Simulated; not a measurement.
The numbers below are computed, except where a source is named.
Ru2+, configuration [Kr] 4d6.

Level of theory: scalar-relativistic Kohn-Sham, HCTH/407, spin-polarised, spherical densities, point nucleus; open shells are filled with parallel spins first (spin-orbit coupling, left out, can overturn this in heavy ions) (a radial shooting solver on a logarithmic mesh with Libxc functionals).

Energy parts (Ry):
| part | energy |
|---|---|
| total | -9065.72605 |
| kinetic | 9373.86414 |
| electron-nucleus | -21806.91718 |
| Hartree | 3639.46809 |
| exchange-correlation | -272.14110 |

Orbitals (lengths in bohr, moments of r in powers of bohr; r(max) is where P^2 peaks):
\begin{tabular}{lrrr}
orbital & occ. & eigenvalue (Ry) & r(max) \\ \hline
1s down & 1 & -1613.318 & 0.02173 \\
1s up & 1 & -1613.318 & 0.02173 \\
2s up & 1 & -233.6309 & 0.1229 \\
2s down & 1 & -233.5823 & 0.1229 \\
2p up & 3 & -209.5482 & 0.09822 \\
2p down & 3 & -209.5115 & 0.09822 \\
3s up & 1 & -42.45727 & 0.3615 \\
3s down & 1 & -42.43521 & 0.3616 \\
3p up & 3 & -34.52894 & 0.3546 \\
3p down & 3 & -34.50302 & 0.3547 \\
3d up & 5 & -21.76332 & 0.3003 \\
3d down & 5 & -21.72035 & 0.3005 \\
4s up & 1 & -7.23025 & 0.9152 \\
4s down & 1 & -6.99187 & 0.9115 \\
4p up & 3 & -5.02641 & 0.9826 \\
4p down & 3 & -4.77139 & 0.9771 \\
4d up & 5 & -1.90343 & 1.186 \\
4d down & 1 & -1.65950 & 1.183 \\
\end{tabular}

The highest occupied level is 4d down at -22.579 eV. The density falls to 0.001 e/bohr^3 at r = 3.45 bohr. For comparison, the ionisation energy in NIST's Atomic Spectra Database is 28.470 eV (semi-empirical). In exact Kohn-Sham theory the highest level is minus the ionisation energy, but local and semilocal functionals leave it too shallow, through self-interaction and a potential that decays too fast; potentials with the right tail come closer. Spin moment in Bohr magnetons: 4. Summed over all electrons, <r^2> = 30.52 bohr^2, which gives a Langevin (diamagnetic) susceptibility term of -24.2 x 10^-6 cm^3/mol.

Cost: the calculation behind this took 0.21 s of wall time on one thread of AMD EPYC 7R43. The host was shared with other jobs.
